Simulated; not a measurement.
Reactions of `C=C[Si](F)(F)F`.

Program: an electronic-structure code. Geometries: PBE0-D4/def2-TZVP. ΔE: electronic, gas phase. CCSD(T)/CBS adds triple-zeta CCSD(T) − MP2 to the extrapolated MP2 energy (def2 sets, frozen cores). This one scheme is used for every species. Functionals use def2-TZVPP. def2 core potentials past Kr. For Br, Ge, I, Se outer-core shells are correlated without core-valence functions, which leaves a few kJ/mol of doubt a bond. Scalar relativity is left out up to krypton. One conformer a species, not always the lowest. Close contacts that the SMILES don't draw, and that count in the energies: I···B 2.50 Å in `BCI`.

```json
{"reaction": "`C=C[Si](F)(F)F` + HBr → `C=CBr` + `F[SiH](F)F`", "PBE0-D4 (eV)": "0.64", "PBE-D4 (eV)": "0.58", "r2SCAN-D4 (eV)": "0.63", "HF/CBS(def2) (eV)": "0.67", "CCSD(T)/CBS(def2) (eV)": "0.64"}
{"reaction": "`C=C[Si](F)(F)F` + H₂ → `F[SiH](F)F` + ethylene", "PBE0-D4 (eV)": "-0.06", "PBE-D4 (eV)": "-0.03", "r2SCAN-D4 (eV)": "-0.03", "HF/CBS(def2) (eV)": "-0.31", "CCSD(T)/CBS(def2) (eV)": "-0.09"}
{"reaction": "`C=C[Si](F)(F)F` + `O[SiH](O)O` → `O[SiH](O)O[Si](F)(F)F` + ethylene", "PBE0-D4 (eV)": "-1.17", "PBE-D4 (eV)": "-1.08", "r2SCAN-D4 (eV)": "-1.24", "HF/CBS(def2) (eV)": "-1.51", "CCSD(T)/CBS(def2) (eV)": "-1.26"}
{"reaction": "`C=C[Si](F)(F)F` + `CO[SiH2]F` → `C=C[SiH](F)OC` + `F[SiH](F)F`", "PBE0-D4 (eV)": "0.04", "PBE-D4 (eV)": "0.04", "r2SCAN-D4 (eV)": "0.04", "HF/CBS(def2) (eV)": "0.08", "CCSD(T)/CBS(def2) (eV)": "0.02"}
{"reaction": "`C=C[Si](F)(F)F` + `C=C[Se][GeH3]` → `C=C[Se][Si](F)(F)F` + `C=[CH][GeH3]`", "PBE0-D4 (eV)": "0.33", "PBE-D4 (eV)": "0.31", "r2SCAN-D4 (eV)": "0.33", "HF/CBS(def2) (eV)": "0.43", "CCSD(T)/CBS(def2) (eV)": "0.29"}
{"reaction": "`C=C[Si](F)(F)F` + `BCI` → `B[Si](F)(F)F` + `C=CCI`", "PBE0-D4 (eV)": "0.99", "PBE-D4 (eV)": "0.99", "r2SCAN-D4 (eV)": "1.04", "HF/CBS(def2) (eV)": "0.80", "CCSD(T)/CBS(def2) (eV)": "1.00"}
{"reaction": "`C=C[Si](F)(F)F` + `C=CCCl` → `C=C[SiH](F)F` + `C=C(F)CCl`", "PBE0-D4 (eV)": "2.24", "PBE-D4 (eV)": "2.14", "r2SCAN-D4 (eV)": "2.29", "HF/CBS(def2) (eV)": "2.46", "CCSD(T)/CBS(def2) (eV)": "2.42"}
{"reaction": "`C=C[Si](F)(F)F` + `BN[SiH](F)F` → `F[SiH](F)[Si](F)(F)F` + `BNC=C`", "PBE0-D4 (eV)": "1.32", "PBE-D4 (eV)": "1.16", "r2SCAN-D4 (eV)": "1.41", "HF/CBS(def2) (eV)": "1.68", "CCSD(T)/CBS(def2) (eV)": "1.56"}
{"reaction": "`C=C[Si](F)(F)F` + H–F → silicon tetrafluoride + ethylene", "PBE0-D4 (eV)": "-1.27", "PBE-D4 (eV)": "-1.22", "r2SCAN-D4 (eV)": "-1.40", "HF/CBS(def2) (eV)": "-1.66", "CCSD(T)/CBS(def2) (eV)": "-1.37"}
{"reaction": "`C=C[Si](F)(F)F` + HBr → `F[Si](F)(F)Br` + ethylene", "PBE0-D4 (eV)": "-0.71", "PBE-D4 (eV)": "-0.70", "r2SCAN-D4 (eV)": "-0.74", "HF/CBS(def2) (eV)": "-0.77", "CCSD(T)/CBS(def2) (eV)": "-0.74"}
```

Largest T1 diagnostic: 0.013, for `BNC=C`.

Wall times of runs on species here (2 to 13 atoms): PBE-D4/def2-TZVPP single point (25 runs), 0.1 to 12 s each on 2 to 4 threads, plus one NVIDIA H100 GPU for 3 of the runs; r2SCAN-D4/def2-TZVPP single point (25 runs), 0.2 to 18 s each on 2 to 4 threads, plus one NVIDIA H100 GPU for 3 of the runs; PBE0-D4/def2-TZVP relaxation (25 runs), 0.15 s to 2.5 min each on 2 to 4 threads, plus one NVIDIA H100 GPU for 4 of the runs; PBE0-D4/def2-TZVP vibrational analysis (22 runs), 0.15 s to 6.2 min each on 2 to 4 threads, plus one NVIDIA H100 GPU for one of the runs. They ran on various AMD EPYC, Arm Neoverse and Intel Xeon processors (where recorded). Some hosts and some GPUs were shared, and the program was a development build.
